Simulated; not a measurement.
Results of a calculation; reference values are marked as such.
Correlation energies from several functionals, in hartree. Species: Sr2+ [Kr]; Ce4+ [Xe]; Re [Xe] 4f14 5d5 6s2; Co15+ [Ne] 3s2; Se4+ [Ar] 3d10 4s2. Code: a radial shooting solver on a logarithmic mesh with Libxc functionals. Model: non-relativistic Kohn-Sham, exchange-only B88, spin-polarised, spherical densities, point nucleus. Every spin shell is full or empty, so the densities are truly spherical. Functionals are evaluated on that one density, not self-consistently.

functional     Sr2+     Ce4+       Re     Co15+     Se4+
PW92        -3.3785  -5.4014  -7.6632   -1.2499  -2.8614
PZ          -3.3766  -5.4025  -7.6630   -1.2503  -2.8586
Wigner      -1.9262  -2.9145  -3.9428  -0.65490  -1.6152
P86         -2.0639  -3.4319  -5.0356  -0.62765  -1.7032
AM05        -3.1261  -5.0446  -7.2115   -1.1288  -2.6416
TPSS        -1.8178  -3.0248  -4.4677  -0.48921  -1.4979
revTPSS     -1.8432  -3.0569  -4.5088  -0.49784  -1.5186
r2SCAN      -1.8205  -3.0344  -4.5520  -0.50415  -1.5160
B95         -2.1984  -3.7463  -5.5377  -0.68202  -1.8307

Timing: 5 timed runs behind this needed 0.16 to 0.43 s of wall time each (median 0.26 s), on one thread (processor not recorded).
